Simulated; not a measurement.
Results of a calculation; reference values are marked as such.
Exchange energies: the exact (Fock) value of the Kohn-Sham orbitals and density-functional approximations, as 100 (|E| - |E exact|)/|E exact|, negative where the magnitude is too small. Species: Ce4+ [Xe]; Al+ [Ne] 3s2; As23+ [Ne]; H 1s1; Kr3+ [Ar] 3d10 4s2 4p3. Code: a radial shooting solver on a logarithmic mesh with Libxc functionals. Model: non-relativistic Kohn-Sham, exchange-only B88, spin-polarised, spherical densities, point nucleus. Every spin shell is full or empty, so the densities are truly spherical. Functionals are evaluated on that one density, not self-consistently.

functional,Ce4+,Al+,As23+,H,Kr3+
exact (hartree),-198.553,-17.8472,-52.4717,-0.307263,-92.7330
LDA,-4.60,-8.41,-8.22,-14.01,-5.54
PBE,-0.42,-0.41,-1.00,-1.62,-0.39
revPBE,-0.29,+0.07,-0.50,-0.15,-0.19
RPBE,-0.25,+0.24,-0.39,+0.09,-0.12
PW91,0.00,0.00,-0.58,-1.31,+0.04
PW86,-0.25,+0.76,-0.10,+0.19,+0.06
WC,-0.81,-1.60,-1.95,-3.64,-0.95
SOGGA,-2.17,-3.62,-3.87,-6.19,-2.52
APBE,+0.28,+0.80,+0.08,-0.04,+0.45
TPSS,-0.34,+0.39,-0.13,+0.24,-0.08
revTPSS,-0.93,-0.25,-0.84,+0.21,-0.78
SCAN,+0.13,+0.31,+0.26,+0.24,+0.26
MS2,-0.62,+0.29,-0.26,+0.33,-0.41
Tao-Mo,-0.83,+0.10,-0.62,+0.33,-0.65
TASK,-2.17,-2.99,-2.19,+0.24,-2.41

Cost: 5 timed runs behind this took 0.1 to 0.31 s of wall time each (median 0.18 s), on one thread (processor not recorded).
